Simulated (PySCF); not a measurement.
C6H6O, SMILES C#CCC1=COC1. Heavy atoms are numbered as in [CH:1]#[C:2][CH2:3][C:4]1=[CH:5][O:6][CH2:7]1. Hydrogens are named by the atom that carries them.

Coordinates come from a B3LYP-D3(BJ)/def2-SVP optimisation. The structure was generated by enumeration, and PubChem lists no compound with its InChIKey, so it may never have been made. Other conformers were not sampled.

These are PBE/def2-TZVP run with PySCF values and carry that method's errors.

ESP charges are fitted to the potential on shells at 1.4 to 2.0 van der Waals radii. Atomic charges (e), one atom of each kind:

```csv
atom,ESP fit,meta-Löwdin,Mulliken
C1 (CH),-0.66,-0.23,-0.17
C2,0.41,-0.03,-0.03
C3 (CH2),-0.84,-0.21,-0.20
C4,0.20,-0.09,-0.11
C5 (CH),-0.12,0.05,0.00
O6,-0.26,-0.34,-0.24
C7 (CH2),-0.06,-0.01,-0.01
H on C1,0.35,0.17,0.16
H on C3,0.27,0.15,0.13
H on C5,0.18,0.13,0.12
H on C7,0.12,0.13,0.11
```

Task: Give the Mayer and Wiberg (Löwdin basis) orders of the bonds. (The exact figures need the calculation; the answer reports its results.)

Result: 
```
bond   Mayer  Wiberg
-----  -----  ------
C1–C2   2.69    2.96
C2–C3   1.17    1.28
C3–C4   0.97    1.21
C4–C5   1.78    1.84
C5–O6   1.11    1.54
C4–C7   1.05    1.15
O6–C7   1.00    1.30
```
